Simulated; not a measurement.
Species: Si22H28 rod of 4 cages (charge 0, multiplicity 1).

Method: the program with PBE-D3(BJ)/def2-SVP. No frequencies were computed at this level.

Input:
```yaml
crystal:
  periodic: [false, false, false]
  atoms:
    - { symbol: Si, position_ang: [0.623258, -2.02512, -0.62742] }
    - { symbol: Si, position_ang: [-0.762686, -3.448629, 0.633123] }
    - { symbol: Si, position_ang: [-0.700105, -0.699871, -2.094396] }
    - { symbol: Si, position_ang: [2.025367, -0.623371, 0.627186] }
    - { symbol: Si, position_ang: [-2.10486, -4.816049, -0.703088] }
    - { symbol: Si, position_ang: [-2.096118, -2.095907, -3.360045] }
    - { symbol: Si, position_ang: [-2.037393, -2.037741, 2.019319] }
    - { symbol: Si, position_ang: [-2.025265, 0.623266, -0.627165] }
    - { symbol: Si, position_ang: [0.691338, 0.691604, -3.367381] }
    - { symbol: Si, position_ang: [0.700207, 0.699826, 2.094362] }
    - { symbol: Si, position_ang: [3.448552, 0.762855, -0.633419] }
    - { symbol: Si, position_ang: [-3.459617, -3.459361, -2.037597] }
    - { symbol: Si, position_ang: [-3.448528, -0.762834, 0.633502] }
    - { symbol: Si, position_ang: [-0.691269, -0.69164, 3.367371] }
    - { symbol: Si, position_ang: [-0.623198, 2.025099, 0.627408] }
    - { symbol: Si, position_ang: [2.037451, 2.03768, -2.019338] }
    - { symbol: Si, position_ang: [-4.816161, -2.104708, -0.702798] }
    - { symbol: Si, position_ang: [0.762732, 3.448582, -0.633166] }
    - { symbol: Si, position_ang: [2.096223, 2.09586, 3.360037] }
    - { symbol: Si, position_ang: [4.816173, 2.104824, 0.702794] }
    - { symbol: Si, position_ang: [3.459585, 3.459507, 2.037558] }
    - { symbol: Si, position_ang: [2.104701, 4.816149, 0.703063] }
    - { symbol: H, position_ang: [1.469232, -2.865905, -1.499128] }
    - { symbol: H, position_ang: [0.098756, -4.277317, 1.499807] }
    - { symbol: H, position_ang: [2.86616, -1.469535, 1.498696] }
    - { symbol: H, position_ang: [-1.290701, -5.722839, -1.525352] }
    - { symbol: H, position_ang: [-2.913006, -5.737087, 0.109441] }
    - { symbol: H, position_ang: [-1.279554, -2.91183, -4.271304] }
    - { symbol: H, position_ang: [-2.912023, -1.279357, -4.27131] }
    - { symbol: H, position_ang: [-2.898433, -2.89895, 2.854728] }
    - { symbol: H, position_ang: [-2.866086, 1.469445, -1.498629] }
    - { symbol: H, position_ang: [1.50685, -0.12681, -4.278274] }
    - { symbol: H, position_ang: [-0.126956, 1.507034, -4.278452] }
    - { symbol: H, position_ang: [4.277093, -0.098498, -1.500336] }
    - { symbol: H, position_ang: [-4.310837, -4.310467, -2.892342] }
    - { symbol: H, position_ang: [-4.277021, 0.098499, 1.500479] }
    - { symbol: H, position_ang: [-1.506837, 0.126754, 4.278241] }
    - { symbol: H, position_ang: [0.126967, -1.507056, 4.27851] }
    - { symbol: H, position_ang: [-1.46918, 2.865808, 1.499185] }
    - { symbol: H, position_ang: [2.898516, 2.898911, -2.854697] }
    - { symbol: H, position_ang: [-5.722811, -1.290249, -1.524913] }
    - { symbol: H, position_ang: [-5.737296, -2.91284, 0.109631] }
    - { symbol: H, position_ang: [-0.098821, 4.277114, -1.499889] }
    - { symbol: H, position_ang: [1.279654, 2.911685, 4.271373] }
    - { symbol: H, position_ang: [2.912201, 1.279286, 4.271224] }
    - { symbol: H, position_ang: [5.72299, 1.290523, 1.524879] }
    - { symbol: H, position_ang: [5.737122, 2.913039, -0.109761] }
    - { symbol: H, position_ang: [4.31077, 4.310608, 2.892338] }
    - { symbol: H, position_ang: [1.290443, 5.722794, 1.525381] }
    - { symbol: H, position_ang: [2.912821, 5.737221, -0.109435] }
basis:
  gaussian: { orbitals: def2-svp }
hamiltonian:
  xc: pbe
  dispersion: d3bj
relax:
  max_steps: 150
  f_tol: 0.02
scf:
  lower_state_search: "off"
```

Output:

```
Functional definition: PBE
these checks for a lower state are left out or cut short: stability, starts, cluster_reference, orbital_swaps, neighbouring_geometries, increment
5936 factors; their error is unknown
mean field evaluation 1: about -173621.2018 eV, gradient 3.6e1 eV
mean field evaluation 2: about -173622.9417 eV, gradient 3.4e1 eV
mean field evaluation 4: about -173626.9897 eV, gradient 3.3e0 eV
mean field evaluation 8: about -173627.0292 eV, gradient 3.3e-1 eV
mean field evaluation 16: about -173626.3601 eV, gradient 5.3e-4 eV
mean field -173626.36012396 eV, -6380.6510463818 hartree, gradient 8.8e-6 eV, S^2 0.000000; 0 other end points of the search recorded, 0 dependent functions left out
reference -173626.36021000 eV, -6380.6510495435 hartree; 168, 168 occupied and 368, 368 virtual orbitals, 5936 factors
relax step   1: F+E_penalty+E_count = -173629.87505157 eV  Δ(F+E_penalty+E_count) = +0.000e0 eV  max|allowed force component| = 6.879e-1 eV/Å  Δτ_max = 0.0000 Å  (21 SCF iters, accepted)
these checks for a lower state are left out or cut short: stability, starts, cluster_reference, orbital_swaps, neighbouring_geometries, increment
5936 factors; their error is unknown
mean field evaluation 32: about -173626.8682 eV, gradient 5.4e-6 eV
mean field -173626.86823323 eV, -6380.6697190530 hartree, gradient 5.4e-6 eV, S^2 0.000000; 0 other end points of the search recorded, 0 dependent functions left out
reference -173626.86832004 eV, -6380.6697222431 hartree; 168, 168 occupied and 368, 368 virtual orbitals, 5936 factors
relax step   2: F+E_penalty+E_count = -173630.39523237 eV  Δ(F+E_penalty+E_count) = -5.202e-1 eV  max|allowed force component| = 4.223e-1 eV/Å  Δτ_max = 0.1913 Å  (19 SCF iters, accepted)
these checks for a lower state are left out or cut short: stability, starts, cluster_reference, orbital_swaps, neighbouring_geometries, increment
5936 factors; their error is unknown
mean field -173627.01361648 eV, -6380.6750617887 hartree, gradient 1.8e-6 eV, S^2 0.000000; 0 other end points of the search recorded, 0 dependent functions left out
reference -173627.01370347 eV, -6380.6750649859 hartree; 168, 168 occupied and 368, 368 virtual orbitals, 5936 factors
relax step   3: F+E_penalty+E_count = -173630.53562434 eV  Δ(F+E_penalty+E_count) = -1.404e-1 eV  max|allowed force component| = 2.449e-2 eV/Å  Δτ_max = 0.0770 Å  (20 SCF iters, accepted)
these checks for a lower state are left out or cut short: stability, starts, cluster_reference, orbital_swaps, neighbouring_geometries, increment
5936 factors; their error is unknown
mean field -173627.01427451 eV, -6380.6750859711 hartree, gradient 1.4e-6 eV, S^2 0.000000; 0 other end points of the search recorded, 0 dependent functions left out
reference -173627.01436156 eV, -6380.6750891699 hartree; 168, 168 occupied and 368, 368 virtual orbitals, 5936 factors
relax step   4: F+E_penalty+E_count = -173630.53846655 eV  Δ(F+E_penalty+E_count) = -2.842e-3 eV  max|allowed force component| = 1.073e-2 eV/Å  Δτ_max = 0.0189 Å  (21 SCF iters, accepted)
Total energy: -173630.53855360 eV, -6380.8046008387 hartree
Atom 0 at     0.674709    -2.040273    -0.673610 Å, force     0.004466    -0.002846    -0.001841 eV/Å
Atom 1 at    -0.685100    -3.407965     0.677959 Å, force     0.002031    -0.002059     0.001381 eV/Å
Atom 2 at    -0.680625    -0.680418    -2.036145 Å, force     0.002999     0.002984     0.010578 eV/Å
Atom 3 at     2.040380    -0.674774     0.673297 Å, force     0.002840    -0.004468     0.001840 eV/Å
Atom 4 at    -2.043284    -4.770588    -0.681057 Å, force     0.001703    -0.000368     0.000855 eV/Å
Atom 5 at    -2.044861    -2.044598    -3.386273 Å, force     0.002799     0.002804    -0.000418 eV/Å
Atom 6 at    -2.041026    -2.041323     2.035778 Å, force    -0.000242    -0.000227     0.008039 eV/Å
Atom 7 at    -2.040333     0.674736    -0.673285 Å, force    -0.002835     0.004467    -0.001840 eV/Å
Atom 8 at     0.680238     0.680495    -3.393645 Å, force    -0.001524    -0.001521    -0.004162 eV/Å
Atom 9 at     0.680674     0.680385     2.036151 Å, force    -0.003004    -0.002981    -0.010576 eV/Å
Atom 10 at     3.407893     0.685236    -0.678255 Å, force     0.002054    -0.002033    -0.001382 eV/Å
Atom 11 at    -3.409571    -3.409361    -2.034730 Å, force     0.001575     0.001562    -0.003828 eV/Å
Atom 12 at    -3.407848    -0.685251     0.678285 Å, force    -0.002052     0.002039     0.001376 eV/Å
Atom 13 at    -0.680200    -0.680517     3.393651 Å, force     0.001528     0.001516     0.004158 eV/Å
Atom 14 at    -0.674661     2.040237     0.673613 Å, force    -0.004469     0.002842     0.001835 eV/Å
Atom 15 at     2.041072     2.041289    -2.035771 Å, force     0.000240     0.000234    -0.008039 eV/Å
Atom 16 at    -4.770648    -2.043161    -0.680822 Å, force    -0.000375     0.001700     0.000856 eV/Å
Atom 17 at     0.685118     3.407931    -0.677980 Å, force    -0.002034     0.002055    -0.001385 eV/Å
Atom 18 at     2.044919     2.044567     3.386269 Å, force    -0.002800    -0.002805     0.000415 eV/Å
Atom 19 at     4.770647     2.043255     0.680793 Å, force     0.000375    -0.001703    -0.000858 eV/Å
Atom 20 at     3.409544     3.409411     2.034721 Å, force    -0.001569    -0.001574     0.003832 eV/Å
Atom 21 at     2.043206     4.770609     0.681072 Å, force    -0.001699     0.000374    -0.000852 eV/Å
Atom 22 at     1.539045    -2.904510    -1.563708 Å, force    -0.005035     0.001985    -0.004150 eV/Å
Atom 23 at     0.194114    -4.263223     1.561942 Å, force    -0.001172     0.003668     0.000398 eV/Å
Atom 24 at     2.904732    -1.539226     1.563170 Å, force    -0.001982     0.005042     0.004160 eV/Å
Atom 25 at    -1.178077    -5.646529    -1.553852 Å, force    -0.002299    -0.000542     0.001268 eV/Å
Atom 26 at    -2.902917    -5.661670     0.181854 Å, force    -0.000449    -0.000248    -0.001858 eV/Å
Atom 27 at    -1.171599    -2.902381    -4.269634 Å, force    -0.003880     0.006631     0.001317 eV/Å
Atom 28 at    -2.902660    -1.171324    -4.269605 Å, force     0.006622    -0.003879     0.001329 eV/Å
Atom 29 at    -2.920974    -2.921389     2.895207 Å, force    -0.001869    -0.001861    -0.010730 eV/Å
Atom 30 at    -2.904688     1.539187    -1.563156 Å, force     0.001984    -0.005040    -0.004161 eV/Å
Atom 31 at     1.537214    -0.194301    -4.276436 Å, force    -0.006715     0.002672     0.001320 eV/Å
Atom 32 at    -0.194538     1.537464    -4.276463 Å, force     0.002661    -0.006710     0.001349 eV/Å
Atom 33 at     4.263065    -0.193850    -1.562448 Å, force    -0.003670     0.001168    -0.000389 eV/Å
Atom 34 at    -4.281563    -4.281264    -2.909633 Å, force    -0.001357    -0.001359     0.003875 eV/Å
Atom 35 at    -4.262978     0.193862     1.562493 Å, force     0.003657    -0.001170     0.000388 eV/Å
Atom 36 at    -1.537189     0.194290     4.276418 Å, force     0.006717    -0.002677    -0.001315 eV/Å
Atom 37 at     0.194564    -1.537477     4.276490 Å, force    -0.002664     0.006716    -0.001353 eV/Å
Atom 38 at    -1.538996     2.904472     1.563713 Å, force     0.005031    -0.001980     0.004150 eV/Å
Atom 39 at     2.921029     2.921351    -2.895194 Å, force     0.001865     0.001862     0.010729 eV/Å
Atom 40 at    -5.646542    -1.177750    -1.553460 Å, force    -0.000551    -0.002306     0.001257 eV/Å
Atom 41 at    -5.661779    -2.902842     0.181990 Å, force    -0.000232    -0.000455    -0.001843 eV/Å
Atom 42 at    -0.194124     4.263138    -1.561984 Å, force     0.001177    -0.003657    -0.000393 eV/Å
Atom 43 at     1.171665     2.902284     4.269702 Å, force     0.003881    -0.006619    -0.001320 eV/Å
Atom 44 at     2.902790     1.171292     4.269531 Å, force    -0.006630     0.003873    -0.001322 eV/Å
Atom 45 at     5.646645     1.177940     1.553421 Å, force     0.000544     0.002296    -0.001260 eV/Å
Atom 46 at     5.661676     2.902966    -0.182095 Å, force     0.000241     0.000455     0.001853 eV/Å
Atom 47 at     4.281523     4.281327     2.909624 Å, force     0.001359     0.001359    -0.003875 eV/Å
Atom 48 at     1.177922     5.646462     1.553878 Å, force     0.002298     0.000546    -0.001256 eV/Å
Atom 49 at     2.902799     5.661782    -0.181783 Å, force     0.000461     0.000237     0.001845 eV/Å
Dipole moment:     0.000002    -0.000004     0.000002 e Å
Checks for a lower state left out: stability, starts, cluster_reference, orbital_swaps, neighbouring_geometries, increment
```

Cost: about 4 core-minutes (a rough figure).
